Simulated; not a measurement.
Reactions of ClFGeH4OSi (`F[SiH](Cl)[O][GeH3]`).

Gas-phase electronic energies from the program, PBE0-D4/def2-TZVP geometries. CCSD(T)/CBS is the MP2 limit (def2-TZVPP, def2-QZVPP) plus CCSD(T) − MP2 in def2-TZVPP, frozen cores. This one scheme is used for every species. DFT in def2-TZVPP. For Ge outer-core shells are correlated without core-valence functions, which leaves a few kJ/mol of doubt a bond. Scalar relativity is left out up to krypton. One conformer a species, not always the lowest.

```
                                                                       reaction  PBE-D4 (kJ/mol)  CCSD/CBS(def2) (kJ/mol)  ωB97X-V (kJ/mol)
      `F[SiH](Cl)[O][GeH3]` + `FC[SiH2]F` → `FC[SiH](F)Cl` + `F[SiH2][O][GeH3]`                6                        6                 6
    `F[SiH](Cl)[O][GeH3]` + `CC(C)[Si]O` → `O[SiH](Cl)[O][GeH3]` + `CC(C)[Si]F`               10                        8                 8
                         `F[SiH](Cl)[O][GeH3]` + H₂ → `Cl[SiH2][O][GeH3]` + H–F              133                      136               139
                               `F[SiH](Cl)[O][GeH3]` → `F[Si]Cl` + `[OH][GeH3]`              260                      290               293
`F[SiH](Cl)[O][GeH3]` + `OB(O)O[SiH3]` → `F[SiH](Cl)O[SiH3]` + `OB(O)[O][GeH3]`               -1                       -1                -1
                      `F[SiH](Cl)[O][GeH3]` + H₂O → `O[SiH](Cl)[O][GeH3]` + H–F               39                       42                42
                       `F[SiH](Cl)[O][GeH3]` + H–F → `F[SiH](F)[O][GeH3]` + HCl              -42                      -53               -52
    `F[SiH](Cl)[O][GeH3]` + `[SH][GeH3]` → `F[SiH](Cl)[S][GeH3]` + `[OH][GeH3]`               52                       73                70
                     `F[SiH](Cl)[O][GeH3]` + HCl → `Cl[SiH](Cl)[O][GeH3]` + H–F               41                       50                51
                       `F[SiH](Cl)[O][GeH3]` + H₂O → `O[SiH](F)[O][GeH3]` + HCl               -2                       -9                -9
```

Question: Give the CCSD(T)/CBS values in the same order. (An estimate is asked.)

Answer: The calculation gave: 6, 9, 137, 288, -1, 41, -50, 68, 47, -7 kJ/mol.

Largest T1 diagnostic: 0.014, for `F[Si]Cl`.

Wall-clock times of runs on species here (2 to 13 atoms): CCSD(T)/def2-QZVPP single point (6 runs), 0.15 to 29 s each on 2 to 4 threads, plus one NVIDIA H100 GPU for one of the runs; PBE0-D4/def2-TZVPP single point (22 runs), 0.05 to 7.5 s each on 2 to 4 threads; PBE0-D4/def2-TZVP relaxation (22 runs), 0.15 s to 5.7 min each on 2 to 4 threads; PBE0-D4/def2-TZVP vibrational analysis (20 runs), 0.15 s to 7.6 min each on 2 to 4 threads. They ran on various AMD EPYC, Arm Neoverse and Intel Xeon processors (where recorded). Some hosts and some GPUs were shared with other jobs. The program was a development build.
